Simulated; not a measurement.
Rh2(CO)8 unbridged (Rh₂C₈O₈). Charge 0, multiplicity 1. Geometry PBE-D4/def2-SVP; atoms count from 1.

Cartesian coordinates in Å:
```
C -1.9548 0.1964 -0.7948
C -1.4386 -2.5498 -0.0791
C -2.0658 -0.1110 2.0726
C 0.5301 -1.2779 1.6051
C 1.0754 -0.8458 -1.6176
C 2.8467 0.6873 0.0688
C 0.6581 1.9739 -2.0630
C 0.3498 1.9278 0.8073
O -2.5803 0.7442 -1.6008
O -1.7559 -3.6122 -0.4069
O -2.7350 0.2023 2.9619
O 1.4177 -1.6266 2.2620
O 1.1635 -1.7907 -2.2812
O 3.9568 0.6998 0.3915
O 0.5336 2.7094 -2.9463
O -0.0028 2.6716 1.6219
Rh -1.0239 -0.7775 0.5823
Rh 1.0254 0.7789 -0.5837
```

In the def2 sets Rh takes a core potential; there is no spin–orbit coupling. Single mean-field runs in def2-TZVP are fitted with def2-universal-jkfit. Another isomer (singlet) lies 0.05 eV lower at PBE0-D4/def2-TZVP; other spin states weren't run for this one.

Q: Estimate the Mulliken populations from the PBE0/def2-TZVP orbitals of the program.

A: 
```tsv
atom	charge (e)	d electrons
C1	0.03	–
C2	0.03	–
C3	0.03	–
C4	0.03	–
C5	0.03	–
C6	0.03	–
C7	0.03	–
C8	0.03	–
O9	-0.08	–
O10	-0.07	–
O11	-0.07	–
O12	-0.08	–
O13	-0.08	–
O14	-0.07	–
O15	-0.07	–
O16	-0.08	–
Rh17	0.19	7.59
Rh18	0.19	7.59
```
Mulliken values depend strongly on the basis.

Q: And the Mayer bond orders between heavy atoms (over 0.3)?

A: C1–Rh17 0.90 (1.93 Å); C2–Rh17 0.99 (1.94 Å); C3–Rh17 0.99 (1.94 Å); C4–Rh17 0.90 (1.93 Å); C5–Rh18 0.90 (1.93 Å); C6–Rh18 0.99 (1.94 Å); C7–Rh18 0.99 (1.94 Å); C8–Rh18 0.90 (1.93 Å); Rh17–Rh18 0.40 (2.83 Å); C1–O9 2.26 (1.16 Å); C2–O10 2.28 (1.16 Å); C3–O11 2.28 (1.16 Å); C4–O12 2.26 (1.16 Å); C5–O13 2.26 (1.16 Å); C6–O14 2.28 (1.16 Å); C7–O15 2.28 (1.16 Å); C8–O16 2.26 (1.16 Å).
